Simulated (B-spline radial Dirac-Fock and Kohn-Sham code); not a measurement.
X-ray scattering factor of Th

System: the free thorium atom, [Rn] 5f2 7s2 (an excited configuration).

Input of the calculation (task.json; shells as n, l, electrons):

```json
{"items": [{
  "Z": 90,
  "q": 0,
  "cfg": [[1, 0, 2], [2, 0, 2], [2, 1, 6], [3, 0, 2], [3, 1, 6], [3, 2, 10], [4, 0, 2], [4, 1, 6], [4, 2, 10], [4, 3, 14], [5, 0, 2], [5, 1, 6], [5, 2, 10], [5, 3, 2], [6, 0, 2], [6, 1, 6], [7, 0, 2]],
  "A": 232,
  "rrms": 5.7848,
  "do": ["scatter"],
  "s": [0.0, 0.06, 0.08, 0.09, 0.11, 0.14, 0.17, 0.21, 0.26, 0.31, 0.39, 0.47, 0.58, 0.71, 0.87, 1.07, 1.31, 1.61, 1.98, 2.43, 2.98, 3.65, 4.48],
  "pz": [0, 0.1, 0.2, 0.3, 0.4, 0.5, 0.6, 0.8, 1.0, 1.2, 1.4, 1.6, 1.8, 2.0, 2.5, 3.0, 4.0, 5.0, 7.0, 10.0, 15.0, 20.0, 30.0, 40.0, 60.0, 100.0],
  "hv_scatter": [2000, 5000, 8047.8, 10000, 17479.3, 200000, 500000, 1000000]
}]}
```

Command: `python xray_run.py task.json out`

Level of theory: relativistic Hartree-Fock (Dirac-Fock) wave functions, averaged over the configuration; a radial B-spline solver. f₀ is the Fourier transform of the spherical electron density, S the Waller-Hartree incoherent function, and s = sin θ/λ. The electron scattering factor follows from the Mott-Bethe formula f_e = 0.023934 Å⁻¹·(Z − f₀)/s².

```tsv
s (Å⁻¹)	f₀	S	f_e (Å)
0	90.000	0.000	–
0.06	87.426	3.121	17.113
0.08	85.846	4.562	15.535
0.09	85.007	5.250	14.753
0.11	83.284	6.579	13.284
0.14	80.656	8.510	11.410
0.17	78.014	10.370	9.927
0.21	74.510	12.731	8.407
0.26	70.278	15.564	6.983
0.31	66.340	18.273	5.893
0.39	60.747	22.150	4.603
0.47	55.895	25.499	3.695
0.58	50.091	29.715	2.839
0.71	44.251	34.341	2.172
0.87	38.371	39.427	1.633
1.07	32.563	44.719	1.201
1.31	27.027	49.629	0.878
1.61	21.690	54.559	0.631
1.98	17.317	59.761	0.444
2.43	14.347	65.123	0.307
2.98	12.054	70.170	0.210
3.65	9.590	74.367	0.144
4.48	7.136	77.848	0.099
```

f₀ starts at the number of electrons, 90, and has fallen to half at s ≈ 0.69 Å⁻¹. The sum of ⟨r²⟩ over the electrons is 112.9 bohr². It fixes the forward electron scattering factor, f_e(0) = (a₀/3)Σ⟨r²⟩ = 19.914 Å.
